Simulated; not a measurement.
Values are calculated unless marked as measured or tabulated.
Kinetic energies: the exact non-interacting value of the Kohn-Sham orbitals and orbital-free approximations, as 100 (|E| - |E exact|)/|E exact|, negative where the magnitude is too small. Species: Au+ [Xe] 4f14 5d10; No+ [Rn] 5f14 7s1; Ga+ [Ar] 3d10 4s2. Code: a radial shooting solver on a logarithmic mesh with Libxc functionals. Model: non-relativistic Kohn-Sham, exchange-only B88, spin-polarised, spherical densities, point nucleus. Every spin shell is full or empty, so the densities are truly spherical. Functionals are evaluated on that one density, not self-consistently.

| functional | Au+ | No+ | Ga+ |
|---|---|---|---|
| exact (hartree) | 17865.4 | 32789.7 | 1923.28 |
| Thomas-Fermi | -4.65 | -4.26 | -6.26 |
| von Weizsacker | -64.45 | -67.39 | -51.20 |
| TF + vW | +30.91 | +28.35 | +42.54 |
| TF + vW/9 | -0.70 | -0.63 | -0.84 |
| LC94 | +0.01 | +0.04 | -0.08 |
| APBEK | +0.04 | +0.06 | +0.01 |
| revAPBEK | +0.17 | +0.18 | +0.24 |
| Perdew 92 | -0.69 | -0.63 | -0.83 |
| Thakkar | -0.79 | -0.84 | -0.54 |
| Pearson | -0.85 | -0.76 | -1.25 |
| LKT | +15.98 | +14.53 | +23.05 |
| PG1 | +12.45 | +11.30 | +18.25 |
| DePristo-Kress | -0.21 | -0.20 | -0.17 |
| Ernzerhof | -0.48 | -0.45 | -0.47 |

Timing: 3 timed runs behind this needed 0.19 to 0.37 s of wall time each, on one thread (processor not recorded).
